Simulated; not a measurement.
The same ligand exchange along the group Ti, Zr, Hf.

Isolated molecules relaxed with PBE0-D4/def2-TZVP; ΔE leaves out vibrations. CCSD(T)/CBS is the MP2 limit (def2-TZVPP, def2-QZVPP) plus CCSD(T) − MP2 in def2-TZVPP, frozen cores. This one scheme is used for every species. Functionals use def2-TZVPP. def2 core potentials past Kr. For Hf, Ti, Zr outer-core shells are correlated without core-valence functions, which leaves a few kJ/mol of doubt a bond. Scalar relativity is left out up to krypton. Each species was taken in one conformer, which may not be the lowest.

```tsv
reaction	CCSD(T)/CBS(def2) (kJ/mol)
`[CH3][Ti]([OH])([OH])[F]` + H–F → `[OH][Ti]([OH])([F])[F]` + CH₄	-183
`[CH3][Zr]([OH])([OH])[F]` + H–F → `[OH][Zr]([OH])([F])[F]` + CH₄	-220
`[CH3][Hf]([OH])([OH])[F]` + H–F → `[OH][Hf]([OH])([F])[F]` + CH₄	?
```

Problem. Fill in the missing values. (Best estimate.)

Solution. The program gave: `[CH3][Hf]([OH])([OH])[F]` + H–F → `[OH][Hf]([OH])([F])[F]` + CH₄: -216.5 kJ/mol.

Largest T1 diagnostic: 0.023, for `[OH][Ti]([OH])([F])[F]`.

Wall times of runs on species here: CCSD(T)/def2-TZVPP single point (8 runs), 0.25 s to 3.2 min each. They ran on 2 to 4 threads of various AMD EPYC and Arm Neoverse processors (where recorded), plus one NVIDIA H100 GPU for one of the runs. Some shared hosts and GPUs; development build.
